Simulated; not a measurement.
Polarisability of the chlorine ion Cl3+, [Ne] 3s2 3p2, at imaginary frequency. All-electron calculation, non-relativistic Kohn-Sham, LDA (Slater exchange, Perdew-Wang correlation), spin-polarised, spherical densities, point nucleus; open shells are filled with parallel spins first. Program: a radial shooting solver on a logarithmic mesh with Libxc functionals. Response by self-consistent Sternheimer equations with the Hartree and adiabatic LDA kernel.

w (hartree),alpha1(iw) (bohr^3)
0.00266,4.335
0.0143,4.333
0.0360,4.326
0.0697,4.300
0.118,4.236
0.186,4.100
0.280,3.842
0.413,3.406
0.605,2.766
0.892,1.985
1.35,1.223
2.12,0.6425
3.59,0.2896
6.94,0.1103
17.5,0.02787

Static values: alpha1 = 4.335 bohr^3 (0.6424 angstrom^3; uncoupled 7.293). C6 = 11.69, triple-dipole C9 = 37.00 atomic units. One-pole (London) frequency 4 C6 / (3 alpha1^2) = 0.829 hartree, against 1.701 for minus the highest occupied eigenvalue. The dipole shielding factor is 0.824, as the force sum rule N/Z = 0.824 demands.

Cost: the run behind this took 0.34 s (wall time) on one thread (processor not recorded).
